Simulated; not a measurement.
Values are calculated unless marked as measured or tabulated.
Exchange energies: the exact (Fock) value of the Kohn-Sham orbitals and density-functional approximations, as 100 (|E| - |E exact|)/|E exact|, negative where the magnitude is too small. Species: Rg [Rn] 5f14 6d10 7s1; Au11+ [Xe] 4f14; In3+ [Kr] 4d10. Level of theory: non-relativistic Kohn-Sham, LDA (Slater exchange, Perdew-Wang correlation), spin-polarised, spherical densities, point nucleus (a radial shooting solver on a logarithmic mesh with Libxc functionals). Every spin shell is full or empty, so the densities are truly spherical. Functionals are evaluated on that one density, not self-consistently.

| functional | Rg | Au11+ | In3+ |
|---|---|---|---|
| exact (hartree) | -586.797 | -331.227 | -153.067 |
| LDA | -3.29 | -3.84 | -4.93 |
| RPBE | -0.26 | -0.17 | -0.25 |
| WC | -0.56 | -0.59 | -0.90 |
| AM05 | -3.15 | -3.62 | -4.57 |
| B86b | -0.05 | +0.05 | -0.03 |
| G96 | +0.46 | +0.51 | +0.33 |
| EV93 | -0.61 | -0.43 | -0.29 |
| SCAN | -0.05 | +0.09 | +0.16 |
| r2SCAN | -0.27 | -0.15 | -0.11 |

Time and hardware: 3 timed runs behind this needed 0.27 to 0.53 s of wall time each, on one thread (processor not recorded).
